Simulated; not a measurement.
Reactions of CH9NSi2, SMILES `CN[SiH2][SiH3]`.

Isolated molecules relaxed with PBE0-D4/def2-TZVP; ΔE leaves out vibrations. CCSD(T)/CBS is the MP2 limit (def2-TZVPP, def2-QZVPP) plus CCSD(T) − MP2 in def2-TZVPP, frozen cores. This one scheme is used for every species. One conformer a species, not always the lowest.

(1) Order these by ΔE at CCSD(T)/CBS, lowest first. (An estimate is asked.)
A. `CN[SiH2][SiH3]` + `N[Si]1(O)CN1` → `CN[SiH2][SiH2]N` + `O[SiH]1CN1`
B. `CN[SiH2][SiH3]` + `N[SiH2]S` → `[SiH3]N[SiH2]S` + `CN[SiH3]`
C. `CN[SiH2][SiH3]` + `O[SiH2]S` → `O[SiH2]S[SiH2][SiH3]` + CH₃NH₂
D. `CN[SiH2][SiH3]` + `BN[SiH2]Cl` → `BN([SiH3])[SiH2]Cl` + `CN[SiH3]`
E. `CN[SiH2][SiH3]` + `[F][AlH][F]` → `CN[SiH3]` + `[F][Al]([F])[SiH3]`

Largest T1 diagnostic: 0.014, for `[F][Al]([F])[SiH3]`.

Answers

(1) B (-62.1 kJ/mol), D (-45.0 kJ/mol), C (-23.1 kJ/mol), E (-12.8 kJ/mol), A (+22.9 kJ/mol).

Wall-clock times of runs on species here: PBE0-D4/def2-TZVP vibrational analysis (10 runs), 21 s to 2.8 min each. They ran on 2 to 4 threads of various AMD EPYC and Arm Neoverse processors (where recorded). Some shared hosts; development build.
